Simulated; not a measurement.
Reactions of C₂H₆GeOSi, SMILES `C#C[O][GeH2][SiH3]`.

Program: an electronic-structure code. Geometries: PBE0-D4/def2-TZVP. ΔE: electronic, gas phase. CBS: MP2 limit from def2 TZ/QZ plus the TZ coupled-cluster correction, frozen cores. This one scheme is used for every species. DFT in def2-TZVPP. For Ge outer-core shells are correlated without core-valence functions, which leaves a few kJ/mol of doubt a bond. Scalar relativity is left out up to krypton. Each species was taken in one conformer, which may not be the lowest.

```
                                                                         reaction  ωB97X-V (kJ/mol)  CCSD(T)/CBS(def2) (kJ/mol)
                      `C#C[O][GeH2][SiH3]` + SiH₄ → `[SiH3][GeH2][SiH3]` + `C#CO`                21                          15
                 `C#C[O][GeH2][SiH3]` + `CNC=N` → `C[NH][GeH2][SiH3]` + `C#COC=N`                79                          73
                 `C#C[O][GeH2][SiH3]` + `CNCN` → `C#CN(C)CN` + `[OH][GeH2][SiH3]`               -35                         -40
  `C#C[O][GeH2][SiH3]` + `F[SiH2]C[SiH3]` → `F[SiH2][GeH2][SiH3]` + `C#COC[SiH3]`               136                         139
                         `C#C[O][GeH2][SiH3]` + H–F → `C#CF` + `[OH][GeH2][SiH3]`                63                          71
                       `C#C[O][GeH2][SiH3]` + CH₃SH → `C[S][GeH2][SiH3]` + `C#CO`                -3                          -8
               `C#C[O][GeH2][SiH3]` + `O=CC=O` → `O=[CH][GeH2][SiH3]` + `C#COC=O`                45                          46
        `C#C[O][GeH2][SiH3]` + `COB(O)Cl` → `OB(Cl)O[SiH3]` + `C#C[O][GeH2][CH3]`              -160                        -169
`C#C[O][GeH2][SiH3]` + `CB(N)C[SiH3]` → `NB([SiH3])C[SiH3]` + `C#C[O][GeH2][CH3]`                34                          34
```

Largest T1 diagnostic: 0.016, for `C#COC=O`.

Wall times of runs on species here (2 to 15 atoms): PBE0-D4/def2-TZVPP single point (25 runs), 0.15 to 6.5 s each on 2 to 4 threads; wB97X-V/def2-TZVPP single point (25 runs), 0.4 to 12 s each on 2 to 4 threads; CCSD(T)/def2-TZVPP single point (25 runs), 0.25 s to 16 min each on 2 to 4 threads, plus one NVIDIA H100 GPU for 2 of the runs; PBE0-D4/def2-TZVP vibrational analysis (15 runs), 1.2 s to 4.4 min each on 2 to 4 threads. They ran on various AMD EPYC, Arm Neoverse and Intel Xeon processors (where recorded). Some hosts and some GPUs were shared, and the program was a development build.
